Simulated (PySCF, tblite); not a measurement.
Isomers of C7H7O (doublet state), one GFN2-xTB conformer each. Single-point energies are computed at B3LYP/pcH-1 (PySCF, gas phase, no added dispersion term), electronic only. GFN2-xTB treats the open shell by occupation alone, and not every SCF solution was tested for stability.

```
                   SMILES  GFN2-xTB relative energy (kJ/mol)
        [CH2]C(=C)c1ccco1                                2.7
          C=CC1=[C]CCC1=O                              128.6
         c1coc([C]2CC2)c1                                0.0
        C#C/C=C(\[C]=C)OC                              246.2
CC1=C[C@@H]2[C]=C[C@H]1O2                              199.2
        C#C/C(=C\[C]=C)OC                              234.6
          C=[C]C1=CCCC1=O                               53.7
         C=CC1=CC[CH]C1=O                               47.0
      [CH2]C(=O)C#CC(=C)C                              205.4
```

Conformers: `[CH2:1][C:2](=[CH2:3])[c:4]1[cH:5][cH:6][cH:7][o:8]1` (doublet state) with H–C1–C2–C3 0° and 180°, C1–C2–C4–C5 0°; `[CH2:1]=[CH:2][C:3]1=[C:4][CH2:5][CH2:6][C:7]1=[O:8]` (doublet state) with C1–C2–C3–C4 180°; `[cH:1]1[cH:2][o:3][c:4]([C:5]2[CH2:6][CH2:7]2)[cH:8]1` (doublet state) with O3–C4–C5–C6 180°; `[CH:1]#[C:2]/[CH:3]=[C:4](\[C:5]=[CH2:6])[O:7][CH3:8]` (doublet state) with C3–C4–O7–C8 180°; `[CH:1]#[C:2]/[C:3](=[CH:4]\[C:5]=[CH2:6])[O:7][CH3:8]` (doublet state) with C2–C3–O7–C8 0°; `[CH2:1]=[CH:2][C:3]1=[CH:4][CH2:5][CH:6][C:7]1=[O:8]` (doublet state) with C1–C2–C3–C4 180°; `[CH2:1][C:2](=[O:3])[C:4]#[C:5][C:6](=[CH2:7])[CH3:8]` (doublet state) with H–C1–C2–O3 0° and 180°.

Problem. What does B3LYP/pcH-1 give for the same structures?

Solution. 
```csv
SMILES,B3LYP/pcH-1 E (Eh),B3LYP/pcH-1 (kJ/mol),GFN2-xTB (kJ/mol),point group
C=CC1=CC[CH]C1=O,-346.12388,0.0,47.0,Cs
[CH2]C(=C)c1ccco1,-346.11824,14.8,2.7,Cs
C=[C]C1=CCCC1=O,-346.10882,39.5,53.7,near Cs
c1coc([C]2CC2)c1,-346.09399,78.5,0.0,Cs
C=CC1=[C]CCC1=O,-346.09055,87.5,128.6,Cs
[CH2]C(=O)C#CC(=C)C,-346.07065,139.7,205.4,Cs
C#C/C(=C\[C]=C)OC,-346.03184,241.6,234.6,Cs
C#C/C=C(\[C]=C)OC,-346.02791,252.0,246.2,Cs
CC1=C[C@@H]2[C]=C[C@H]1O2,-346.01345,289.9,199.2,C1
```

GFN2-xTB puts c1coc([C]2CC2)c1 lowest instead; measured from each level's own lowest isomer, the values differ by up to 90.7 kJ/mol (CC1=C[C@@H]2[C]=C[C@H]1O2: 199.2 against 289.9). Neighbours under 21 kJ/mol apart (C=CC1=CC[CH]C1=O and [CH2]C(=C)c1ccco1; c1coc([C]2CC2)c1 and C=CC1=[C]CCC1=O; C#C/C(=C\[C]=C)OC and C#C/C=C(\[C]=C)OC) can change places with a better method, another conformer or zero-point energy.

Problem. What happens when harmonic zero-point energies from GFN2-xTB frequencies are added?

Solution. 
```json
{"SMILES": "C=CC1=CC[CH]C1=O", "ZPE (kJ/mol)": "297.9", "electronic (kJ/mol)": "0.0", "with ZPE (kJ/mol)": "0.0"}
{"SMILES": "[CH2]C(=C)c1ccco1", "ZPE (kJ/mol)": "300.2", "electronic (kJ/mol)": "14.8", "with ZPE (kJ/mol)": "17.1"}
{"SMILES": "C=[C]C1=CCCC1=O", "ZPE (kJ/mol)": "296.9", "electronic (kJ/mol)": "39.5", "with ZPE (kJ/mol)": "38.6"}
{"SMILES": "c1coc([C]2CC2)c1", "ZPE (kJ/mol)": "304.0", "electronic (kJ/mol)": "78.5", "with ZPE (kJ/mol)": "84.6"}
{"SMILES": "C=CC1=[C]CCC1=O", "ZPE (kJ/mol)": "301.9", "electronic (kJ/mol)": "87.5", "with ZPE (kJ/mol)": "91.5"}
{"SMILES": "[CH2]C(=O)C#CC(=C)C", "ZPE (kJ/mol)": "289.6", "electronic (kJ/mol)": "139.7", "with ZPE (kJ/mol)": "131.5"}
{"SMILES": "C#C/C(=C\\[C]=C)OC", "ZPE (kJ/mol)": "287.1", "electronic (kJ/mol)": "241.6", "with ZPE (kJ/mol)": "230.9"}
{"SMILES": "C#C/C=C(\\[C]=C)OC", "ZPE (kJ/mol)": "286.5", "electronic (kJ/mol)": "252.0", "with ZPE (kJ/mol)": "240.6"}
{"SMILES": "CC1=C[C@@H]2[C]=C[C@H]1O2", "ZPE (kJ/mol)": "306.2", "electronic (kJ/mol)": "289.9", "with ZPE (kJ/mol)": "298.3"}
```

The zero-point energies span 19.7 kJ/mol. The order is unchanged.

Wall time of the runs with 15 atoms in the input: PySCF (9 runs), 54 s to 2.4 min each. They ran on one thread of various AMD EPYC and Arm Neoverse processors. The times give a sense of scale. The hosts were shared with other jobs, which can slow a run.
